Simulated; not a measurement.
Input for the program:
Input:
```yaml
crystal:
  periodic: [false, false, false]
  atoms:
    - {symbol: N, position_ang: [0.00302798, -0.04657320, -0.97725662]}
    - {symbol: P, position_ang: [-0.01718258, -0.01139956, 0.44711937]}
basis:
  gaussian:
    orbitals: cc-pVTZ
hamiltonian:
  xc: b3lyp
relax: {}
```

Question: What does this run give for the Mulliken (on the basis functions themselves) charges in atom order, number of basis functions?

Answer: 
| Property | Value |
|---|---|
| Mulliken (on the basis functions themselves) charges in atom order | N1 -0.29, P2 0.29 |
| number of basis functions | 64 |
